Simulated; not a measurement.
Values are calculated unless marked as measured or tabulated.
All-electron atom: the francium ion Fr+ in [Hg] 6p5 7p1 (not the ground configuration). Code: a radial shooting solver on a logarithmic mesh with Libxc functionals. Model: scalar-relativistic Kohn-Sham, BLYP, spin-unpolarised, spherical densities, finite nucleus; Fermi nuclear charge, rms radius 5.6951 fm.

Unscreened Slater integrals over Kohn-Sham orbitals (hartree). Empty in this configuration: 7s.

| integral | value |
|---|---|
| F0(7p,7p) | 0.15713 |
| F2(7p,7p) | 0.086664 |
| F0(7p,6p) | 0.19702 |
| F2(7p,6p) | 0.049230 |
| G0(7p,6p) | 0.0092637 |
| G2(7p,6p) | 0.012850 |
| F0(7p,6s) | 0.20114 |
| G1(7p,6s) | 0.016991 |
| F0(7p,5d) | 0.20740 |
| F2(7p,5d) | 0.023670 |
| G1(7p,5d) | 0.0055595 |
| G3(7p,5d) | 0.0054606 |
| F0(7p,7s) | 0.17499 |
| G1(7p,7s) | 0.097699 |
| F0(6p,6p) | 0.41551 |
| F2(6p,6p) | 0.22664 |
| F0(6p,6s) | 0.45623 |
| G1(6p,6s) | 0.28368 |
| F0(6p,5d) | 0.50942 |
| F2(6p,5d) | 0.16587 |
| G1(6p,5d) | 0.054267 |
| G3(6p,5d) | 0.049600 |
| F0(6p,7s) | 0.25036 |
| G1(6p,7s) | 0.027765 |
| F0(6s,6s) | 0.51790 |
| F0(6s,5d) | 0.61109 |
| G2(6s,5d) | 0.11386 |
| F0(6s,7s) | 0.25721 |
| G0(6s,7s) | 0.011666 |
| F0(5d,5d) | 0.87167 |
| F2(5d,5d) | 0.46108 |
| F4(5d,5d) | 0.31186 |
| F0(5d,7s) | 0.26828 |
| G2(5d,7s) | 0.010685 |
| F0(7s,7s) | 0.20605 |

Derived for the open shells (J is the average intra-shell exchange parameter used in DFT+U). 6p: J = F2/5 = 0.04533 hartree. 7p: J = F2/5 = 0.01733 hartree.

The run behind this needed 0.14 s of wall time on one thread (processor not recorded).
